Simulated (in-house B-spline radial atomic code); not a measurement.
Ionisation energies along the 94-electron series, configuration [Rn] 5f8, as differences of self-consistent energies. Dirac energy differences include first-order Breit, QED and recoil terms. NIST's values go from ground level to ground level; the uncertainty of those that are theory runs from under 0.1 % in few-electron ions to several per cent in heavy many-electron ones. Computed with an all-electron radial atomic-structure program (B-spline basis): Dirac-Hartree-Fock, average of the configuration, finite nuclei.

For ions that NIST doesn't list, the configuration is carried over from the isoelectronic series.

```tsv
ion	configuration after	ionisation energy (eV)	IE/(q+1)² (eV)	Breit and QED recoil part (eV)	tabulated value (eV)	tabulated kind	computed minus tabulated (eV)
Mt15+	[Rn] 5f7	350.1	1.3676	0.26077	346	tabulated theory	4.1
Ds16+	[Rn] 5f7	384.7	1.3311	0.26237	380	tabulated theory	4.7
Rg17+	[Rn] 5f7	420.5	1.2977	0.26289	-	-	-
Cn18+	[Rn] 5f7	457.4	1.2671	0.26227	-	-	-
Fl20+	[Rn] 5f7	534.9	1.2129	0.2575	-	-	-
Mc21+	[Rn] 5f7	?	?	?	-	-	-
Lv22+	[Rn] 5f7	?	?	?	-	-	-
Ts23+	[Rn] 5f7	659.7	1.1453	0.24093	-	-	-
Og24+	[Rn] 5f7	703.6	1.1258	0.23268	-	-	-
```

Question: Fill in the row of Mc21+.

Answer: ionisation energy (eV): 575.4; IE/(q+1)² (eV): 1.1887; Breit and QED recoil part (eV): 0.25329.

Question: Fill in the row of Lv22+.

Answer: ionisation energy (eV): 617.0; IE/(q+1)² (eV): 1.1663; Breit and QED recoil part (eV): 0.24778.

Where a p, d or f electron is removed, the computed value is a mean over both j, so it misses the tabulated one by a part of the spin-orbit splitting; averaging over terms and missing correlation add to the gap, relatively most at low charge.

Timing: 18 timed runs behind this took 0.96 to 2.6 s of wall time each (median 1.5 s), on one thread (processor not recorded).
